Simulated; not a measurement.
An input meant for BiH2(OEt) (C₂H₇BiO) (charge 0, singlet; atoms displaced at random, 0.03 Å in each coordinate; with a point charge).

```yaml
crystal:
  periodic: [false, false, false]
  atoms:
    - {symbol: Bi, position_ang: [4.062094, 4.044127, 1.112457]}
    - {symbol: H, position_ang: [4.741496, 5.525006, -2.325456]}
    - {symbol: H, position_ang: [0.835057, 6.380756, 1.339016]}
    - {symbol: O, position_ang: [1.703348, 0.424563, -0.758574]}
    - {symbol: C, position_ang: [-0.572890, -0.696634, 0.897566]}
    - {symbol: C, position_ang: [-1.758730, -3.389983, -0.791798]}
    - {symbol: H, position_ang: [0.054095, -1.281188, 3.177999]}
    - {symbol: H, position_ang: [-2.486539, 0.853784, 1.153451]}
    - {symbol: H, position_ang: [-3.781449, -4.205076, 0.436546]}
    - {symbol: H, position_ang: [-2.583874, -2.672745, -3.028258]}
    - {symbol: H, position_ang: [-0.094205, -5.008391, -1.004160]}
basis:
  gaussian: {orbitals: def2-mTZVP, final_grid: {core_spheres: 20, valence_spheres: 16, degree: 47}, point_charges: [{charge: -1.00, position_ang: [4.723, -0.830, -0.011]}]}
hamiltonian: {xc: {name: r2SCAN}, dispersion: d4}
scf: {omitted_lower_state_checks: [starts]}
output: {forces: true}
```

```sh
$ dft run in.yaml --threads 4 --pin off --events-out ev --progress --plain --max-ram 3916MiB
```

Output, abridged:

```
Functional definition: r2SCAN
1160 factors; their error is unknown
mean field evaluation 1: about -9971.6995 eV, gradient 9.7e1 eV
mean field evaluation 2: about -8696.8808 eV, gradient 3.0e2 eV
mean field evaluation 4: about -9876.1305 eV, gradient 1.1e2 eV
mean field evaluation 8: about -10027.8439 eV, gradient 2.6e1 eV
mean field evaluation 16: about -10033.2271 eV, gradient 1.1e0 eV
mean field evaluation 32: about -10033.2337 eV, gradient 1.5e-6 eV
mean field -10033.23374495 eV, -368.7145393570 hartree, gradient 1.4e-6 eV, S^2 0.000000; 0 other end points of the search recorded, 0 dependent functions left out
reference -10033.23377242 eV, -368.7145403662 hartree; 25, 25 occupied and 94, 94 virtual orbitals, 1160 factors
Total energy: -10033.27169620 eV, -368.7159340397 hartree
Atom 0 at     4.062094     4.044127     1.112457 Å, force    -0.601570     0.275162    -1.039946 eV/Å
Atom 1 at     4.741496     5.525006    -2.325456 Å, force    -0.154054    -0.335367     0.862559 eV/Å
Atom 2 at     0.835057     6.380756     1.339016 Å, force     0.647758    -0.446200    -0.021948 eV/Å
Atom 3 at     1.703348     0.424563    -0.758574 Å, force    -0.849603    -0.092537     0.695742 eV/Å
Atom 4 at    -0.572890    -0.696634     0.897566 Å, force    -0.271242     0.536030     1.186712 eV/Å
Atom 5 at    -1.758730    -3.389983    -0.791798 Å, force    -0.260310    -1.090071    -0.762234 eV/Å
Atom 6 at     0.054095    -1.281188     3.177999 Å, force    -0.478905     0.553494    -1.829564 eV/Å
Atom 7 at    -2.486539     0.853784     1.153451 Å, force     1.461960    -1.071903    -0.181565 eV/Å
Atom 8 at    -3.781449    -4.205076     0.436546 Å, force     1.387916     0.511633    -0.814471 eV/Å
Atom 9 at    -2.583874    -2.672745    -3.028258 Å, force     0.609031    -0.547617     1.585071 eV/Å
Atom 10 at    -0.094205    -5.008391    -1.004160 Å, force    -1.580325     1.463206     0.179355 eV/Å
Dipole moment:     1.913616     0.663173     0.840864 e Å
Checks for a lower state left out: starts
```

In this input the geometry is stretched to more than twice its size. The calculation finished and met its thresholds. The result belongs to that input, not to the species as meant.

In the def2 sets Bi takes a core potential; there is no spin–orbit coupling.

Run time: the run behind this (11 atoms in its input) took 4.6 s on 4 threads of Arm Neoverse V2. The host was shared, and the program was a development build.
